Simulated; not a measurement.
The gradient vanishes at this geometry of Si(Me)3Cl.

```xyz
14

C     -0.8001     1.5344    -0.4661
Si     0.1465     0.1426     0.3513
C      1.6078    -0.3941    -0.6869
C     -0.9727    -1.3011     0.7571
Cl     0.9018     0.8783     2.1641
H     -1.2170     1.2042    -1.4221
H     -1.6258     1.8721     0.1635
H     -0.1516     2.3915    -0.6588
H      2.2797     0.4437    -0.8838
H      2.1821    -1.1751    -0.1844
H      1.2694    -0.7894    -1.6490
H     -1.7985    -0.9903     1.4004
H     -0.4239    -2.0920     1.2724
H     -1.3976    -1.7249    -0.1575
```
Charge 0, spin multiplicity 1.

Q: Minimum or saddle, according to B3LYP (VWN5)/def2-TZVP, restricted?

A: Minimum. Vibrational wavenumbers (cm⁻¹): 146, 165, 166, 174, 174, 223, 237, 237, 468, 627, 696, 696, 697, 773, 773, 872, 872, 872, 1292, 1292, 1300, 1448, 1454, 1455, 1461, 1461, 1472, 3024, 3025, 3027, 3092, 3092, 3095, 3105, 3106, 3107.
